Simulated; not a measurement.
Input and output for C2H4BFS, SMILES `C=C(F)BS`.

```yaml
crystal:
  periodic: [false, false, false]
  atoms:
    - {symbol: C, position_ang: [0.639879, 0.281536, 1.576411]}
    - {symbol: C, position_ang: [-0.037237, -0.349111, 0.620357]}
    - {symbol: F, position_ang: [-0.685539, -1.491585, 0.940510]}
    - {symbol: B, position_ang: [-0.135728, 0.135431, -0.841010]}
    - {symbol: S, position_ang: [-1.080680, -0.821901, -1.998980]}
    - {symbol: H, position_ang: [1.162830, 1.196219, 1.333828]}
    - {symbol: H, position_ang: [0.683687, -0.093695, 2.592501]}
    - {symbol: H, position_ang: [0.418640, 1.136329, -1.169709]}
    - {symbol: H, position_ang: [-0.877253, -0.039523, -3.071009]}
basis:
  gaussian: {orbitals: def2-SVPD}
hamiltonian: {xc: {name: B97M-V}}
output: {forces: true}
```

```sh
$ dft run in.yaml --threads 2 --pin off --events-out ev --progress --plain --max-ram 4352MiB
```

It prints (some lines left out):

```
Functional definition: B97M-V
1208 factors; their error is unknown
mean field evaluation 1: about -16352.2822 eV, gradient 4.2e1 eV
mean field evaluation 2: about -16347.7991 eV, gradient 5.4e1 eV
mean field evaluation 4: about -16357.0525 eV, gradient 6.3e0 eV
mean field evaluation 8: about -16357.1503 eV, gradient 2.1e-1 eV
mean field evaluation 16: about -16357.1007 eV, gradient 2.6e-4 eV
mean field -16357.10072245 eV, -601.1123643089 hartree, gradient 4.7e-5 eV, S^2 0.000000; 0 other end points of the search recorded, 0 dependent functions left out
reference -16357.10080517 eV, -601.1123673487 hartree; 23, 23 occupied and 119, 119 virtual orbitals, 1208 factors
Total energy: -16357.10080517 eV, -601.1123673487 hartree
Atom 0 at     0.639879     0.281536     1.576411 Å, force     0.152348     0.109386     0.289585 eV/Å
Atom 1 at    -0.037237    -0.349111     0.620357 Å, force    -0.069484     0.081151    -0.434195 eV/Å
Atom 2 at    -0.685539    -1.491585     0.940510 Å, force    -0.115708    -0.197011     0.041651 eV/Å
Atom 3 at    -0.135728     0.135431    -0.841010 Å, force    -0.008345    -0.083228     0.161487 eV/Å
Atom 4 at    -1.080680    -0.821901    -1.998980 Å, force    -0.088821    -0.131561    -0.012495 eV/Å
Atom 5 at     1.162830     1.196219     1.333828 Å, force     0.053181     0.090548    -0.018791 eV/Å
Atom 6 at     0.683687    -0.093695     2.592501 Å, force     0.009797    -0.031125     0.106406 eV/Å
Atom 7 at     0.418640     1.136329    -1.169709 Å, force     0.065019     0.116190    -0.035299 eV/Å
Atom 8 at    -0.877253    -0.039523    -3.071009 Å, force     0.002014     0.045651    -0.098351 eV/Å
Dipole moment:     0.189138     0.322388    -0.068321 e Å
```

Run time 11 s (2 threads of an Arm Neoverse V1 on a shared host); peak host memory 0.48 GiB.
